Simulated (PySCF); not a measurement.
Cost against size for one kind of job: GIAO PBE0/pcSseg-1 NMR shielding, non-relativistic, gas phase in PySCF 2.14.0, density-fitted response routines; work: shieldings, charges and field gradients. Hardware: Arm Neoverse N1, one thread, shared host. Other jobs ran on the host; a repeat could differ by tens of per cent or more. Peak memory is the resident size of the whole Python process, interpreter and libraries included.

```
           species (SMILES)  atoms  electrons  basis functions  SCF cycles  wall time  peak memory
         FCC=C=C[SiH](Cl)Cl     13         86              182          13       46 s     0.81 GiB
F[C](F)(F)[GeH2][CH2][SiH3]     14         92              185          11       48 s     0.94 GiB
             CC(=O)OCCB(F)F     16         70              188          14       48 s     0.83 GiB
                CCCCOC(C)=O     20         64              196          14       50 s     0.90 GiB
       C=C(C)[Si@](F)(Br)CF     15         98              202          12       68 s     0.84 GiB
       CB(C)C[CH2][GaH][Cl]     18         88              205          11       71 s     0.87 GiB
            C/C=C\C[As](C)C     20         82              208          12       68 s      1.0 GiB
       CC(C)(CBr)[SiH2]CC#N     21        104              244          13          ?            ?
```

**Question.** Estimate the withheld figures.

**Answer.** `CC(C)(CBr)[SiH2]CC#N`: 2.0 min, 1.2 GiB.

**Question.** Which species took longest, and how many times the shortest run?

**Answer.** `CC(C)(CBr)[SiH2]CC#N`, at 2.0 min: about 2.6 times the shortest (46 s).
